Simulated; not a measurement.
Species: Cf+. Configuration: [Rn] 5f10 7s1.

All-electron calculation, scalar-relativistic Kohn-Sham, PBE, spin-polarised, spherical densities, point nucleus; open shells are filled with parallel spins first (spin-orbit coupling, left out, can overturn this in heavy ions). Program: a radial shooting solver on a logarithmic mesh with Libxc functionals.

Energy parts (Ry):
| part | energy |
|---|---|
| total | -65891.1957 |
| kinetic | 80038.0592 |
| electron-nucleus | -169115.0975 |
| Hartree | 24246.3342 |
| exchange-correlation | -1060.4916 |

Orbitals (lengths in bohr, moments of r in powers of bohr; <r^-3> diverges for s and p1/2):
orbital  occ.  eigenvalue (Ry)      <r^2>  <r^-3>      <r>   <1/r>
1s up       1        -9984.252  0.0002169       -  0.01236   139.0
1s down     1        -9984.252  0.0002169       -  0.01236   139.0
2s up       1        -1913.720   0.003215       -  0.05189   32.76
2s down     1        -1913.718   0.003215       -  0.05189   32.76
2p up       3        -1548.788   0.002992   62540  0.04936   26.21
2p down     3        -1548.787   0.002992   62540  0.04936   26.21
3s up       1        -493.0935    0.02063       -   0.1341   11.98
3s down     1        -493.0564    0.02063       -   0.1341   11.98
3p up       3        -393.3986    0.02279   15560   0.1401   10.16
3p down     3        -393.3591    0.02278   15560   0.1400   10.16
3d up       5        -315.9363    0.01909    1622   0.1278   9.354
3d down     5        -315.9052    0.01909    1622   0.1278   9.355
4s up       1        -130.4723    0.09394       -   0.2886   5.244
4s down     1        -130.4483    0.09395       -   0.2886   5.243
4p up       3        -98.03416     0.1119    4231   0.3140   4.520
4p down     3        -98.01442     0.1119    4230   0.3140   4.520
4d up       5        -68.54291     0.1212   407.2   0.3247   4.080
4d down     5        -68.52078     0.1211   407.1   0.3247   4.080
4f up       7        -38.34455     0.1159   93.36   0.3157   3.741
4f down     7        -38.30898     0.1158   93.35   0.3156   3.741
5s up       1        -30.10562     0.3879       -   0.5891   2.410
5s down     1        -29.99265     0.3868       -   0.5883   2.415
5p up       3        -19.81142     0.5002    1069   0.6677   2.052
5p down     3        -19.66544     0.4986    1075   0.6666   2.056
5d up       5         -9.84710     0.6799   85.79   0.7739   1.719
5d down     5         -9.67470     0.6782   86.32   0.7727   1.723
5f up       7         -0.85473      1.748   9.682    1.183   1.141
5f down     3         -0.68571      1.843   9.502    1.208   1.127
6s up       1         -4.69297      1.886       -    1.298   1.022
6s down     1         -4.53394      1.905       -    1.305   1.015
6p up       3         -2.31263      3.073   159.8    1.649  0.7834
6p down     3         -2.19155      3.124   155.2    1.663  0.7755
7s up       1         -0.71699      14.08       -    3.541  0.3517
7s down     0         -0.63857      14.17       -    3.554  0.3502

The highest occupied level is 5f down at -9.330 eV. The density falls to 0.001 e/bohr^3 at r = 4.40 bohr. Spin moment in Bohr magnetons: 5. Summed over all electrons, <r^2> = 68.87 bohr^2, which gives a Langevin (diamagnetic) susceptibility term of -54.5 x 10^-6 cm^3/mol.

The run behind this took 0.39 s of wall time on one thread (processor not recorded).
